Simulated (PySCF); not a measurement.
CH5Cl2NSi. Atoms are numbered in the order given.

```xyz
10

C      1.6506    -1.1765     0.3430
Si     0.0355    -0.3520    -0.0293
N     -1.1689    -1.4897    -0.4484
Cl     0.3794     1.0781    -1.5015
Cl    -0.6773     0.6767     1.6122
H      1.5303    -1.8920     1.1697
H      2.0208    -1.7160    -0.5428
H      2.4053    -0.4281     0.6245
H     -2.1401    -1.1984    -0.4799
H     -0.9706    -2.1820    -1.1631
```

The structure is a stationary point at PBE0-D3(BJ)/def2-SVP. The values are those of a single conformer.

Method: B3LYP/def2-TZVP run with PySCF.

ESP charges are fitted to the potential on shells at 1.4 to 2.0 van der Waals radii. Atomic charges (e):

```tsv
atom	IAO	ESP fit	meta-Löwdin
C1	-0.75	-0.58	-0.61
Si2	1.24	0.58	1.08
N3	-0.86	-0.92	-0.73
Cl4	-0.35	-0.21	-0.33
Cl5	-0.33	-0.16	-0.31
H6	0.17	0.18	0.14
H7	0.16	0.18	0.13
H8	0.17	0.15	0.14
H9	0.28	0.37	0.25
H10	0.28	0.39	0.24
```

Computed Mayer and Wiberg (Löwdin basis) orders of the bonds:
```csv
bond,Mayer,Wiberg
C1–Si2,1.00,1.22
Si2–N3,1.18,1.55
Si2–Cl4,1.13,1.74
Si2–Cl5,1.14,1.77
C1–H6,0.94,0.89
C1–H7,0.94,0.89
C1–H8,0.95,0.89
N3–H9,0.92,0.95
N3–H10,0.92,0.95
```
